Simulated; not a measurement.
Reaction (cleavage of the Si–Si bond): `C[SiH2][SiH2]F` + `BC(=C)O` → `BC(=C)O[SiH2]F` + `C[SiH3]`

Computed with an electronic-structure code on PBE0-D4/def2-TZVP structures; ΔE is electronic, products minus reactants. CBS: MP2 limit from def2 TZ/QZ plus the TZ coupled-cluster correction, frozen cores. This one scheme is used for every species. DFT in def2-TZVPP. Each species was taken in one conformer, which may not be the lowest.

```csv
level,ΔE (eV)
PBE0-D4,-0.94
ωB97X-V,-1.09
ωB97M-V,-1.16
B2PLYP,-1.16
PBE,-0.83
PBE0,-0.93
HF/CBS(def2),-1.35
CCSD/CBS(def2),-1.16
```

(1) What does CCSD(T)/CBS give? (Estimate.)

Largest T1 diagnostic among the species: 0.013.

## Answers

(1) Computed: -1.13 eV. The listed levels differ from it by 0.19, 0.04, -0.03, -0.03, 0.30, 0.20, -0.22, -0.03 eV.

From PBE to PBE0 (25 % exact exchange), in def2-TZVPP and without D4, ΔE moves by −0.10 eV. In def2-TZVPP, CCSD(T) changes the Hartree–Fock value by +0.18 eV (the triples alone add +0.02 eV) and MP2 changes it by +0.10 eV.

CCSD(T)/CBS has its own doubt, a few kJ/mol and more with outer-core shells, so smaller differences from it don't rank the levels.

Wall-clock times of runs on species here (8 to 12 atoms): PBE0-D4/def2-TZVPP single point (4 runs), 0.7 to 15 s each; CCSD(T)/def2-TZVPP single point (4 runs), 3.9 s to 3.8 min each. They ran on 2 to 4 threads of various AMD EPYC, Arm Neoverse and Intel Xeon processors. The hosts were shared, so the times are rough. The program was a development build.
